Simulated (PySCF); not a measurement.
In(H)(Cl)2(NH3) (Cl₂H₄InN), SMILES N.[Cl][InH][Cl] (of its parts, which are bonded in the computed structure), neutral, multiplicity 1. Atoms are numbered in the order given.

```xyz
8

In     0.5326    -0.0439     0.0000
H      2.2136    -0.3901     0.0000
Cl    -0.5993     0.6941     1.9776
Cl    -0.5993     0.6941    -1.9776
N     -0.7209    -2.0273     0.0000
H     -1.3185    -1.9657     0.8289
H     -0.2510    -2.9343     0.0000
H     -1.3185    -1.9657    -0.8289
```
Charge 0, spin multiplicity 1.

Geometry optimised at B3LYP-D3(BJ)/def2-SVP. The structure was generated by enumeration; whether it is a known compound was not checked. The def2 effective core potentials stand for the cores of In; spin–orbit coupling is left out.

Level of theory: PBE0/def2-TZVP (PySCF).

ESP charges are fitted to the potential on shells at 1.4 to 2.0 van der Waals radii. Atomic charges (e):

```csv
atom,ESP fit,Löwdin
In1,0.64,-0.24
H2,-0.15,-0.08
Cl3,-0.37,-0.02
Cl4,-0.37,-0.02
N5,-0.73,-0.17
H6,0.31,0.18
H7,0.34,0.17
H8,0.31,0.18
```
